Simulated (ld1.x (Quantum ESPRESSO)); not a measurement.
barium (Ba): TM pseudisation with PBE, fully relativistic reference atom.

barium, norm-conserving Troullier–Martins (Kleinman–Bylander form), made with ld1.x (Quantum ESPRESSO) 7.5 (PBE, fully relativistic). Core [Kr] 4d10 5s2, reference 5p6 5d0 6s1.5 6p0.5. Waves: 6s (bound): rc 3.85 bohr; 5p (bound): rc 2.65 bohr; 5d (bound, empty): rc 3.20 bohr. Local part: all-electron potential smoothed inside 2.30 bohr (lloc = -1). Core correction: Bessel-smoothed model core, default radius (core density twice the valence density).

Open shells are filled in proportion to 2j + 1 (rel_dist='average').

Occupied shells without a wave of their own: 6p. They enter only through the test configuration that unscreens the potential, and ld1.x also counts them in the model core charge.

All-electron outer shells of the reference configuration (PBE, scalar-relativistic, ld1.x):

| shell | level (eV) | outermost node (bohr) | outermost maximum (bohr) |
| --- | --- | --- | --- |
| 4d | -90.28 | 0.32 | 0.70 |
| 5s | -34.26 | 0.80 | 1.47 |
| 5p | -19.31 | 0.86 | 1.67 |
| 6s | -3.53 | 1.96 | 4.10 |
| 5d | -2.44 | 1.00 | 2.46 |
| 6p | -1.50 | 2.35 | 5.34 |

(1) Estimate the cutoffs (Ry, on a coarse ladder) from which the occupation-weighted sum of valence levels, in a spherical-Bessel basis at the reference potential, stays within 10 and 1 mRy of its value at 400 Ry.

(2) What does a ghost test show?

(3) Which valence shell sets the plane-wave cutoff?

(4) Tests: 5p6 5d0 6s2 6p0; 5p6 5d0 6s1 6p0; 5p6 5d0 6s0 6p0; 5p6 5d0 6s1 6p1; 5p6 5d0 6s1.5 6p0; 5p6 5d0.5 6s1.5 6p0; 5p6 5d0 6s0 6p1. Which has the largest error in its energy relative to the reference configuration, and how large is it?

Answers

(1) 15 Ry and 21 Ry.

(2) Ghost state, extra bound levels that the all-electron valence spectrum of the same l lacks: s at -58.0 eV. A true bound ghost makes a file unfit for plane-wave use. The logarithmic derivative shows an extra or strongly shifted pseudo pole above the reference energy (s near 1.69 Ry).

(3) 5p: its level needs 18 Ry to come within 1 mRy, against 10 Ry for 6p.

(4) 5p6 5d0 6s0 6p0, with -235 meV (all-electron minus pseudo) on +14.34 eV.

ld1.x takes every shell without a wave as core, so the model core holds the 6p electrons as well and exchange and correlation see them twice. This cancels in the reference configuration, but the file is broken for other ones, and its errors say nothing about a proper core correction.

The calculation behind this took 2.7 s on one thread (processor not recorded).
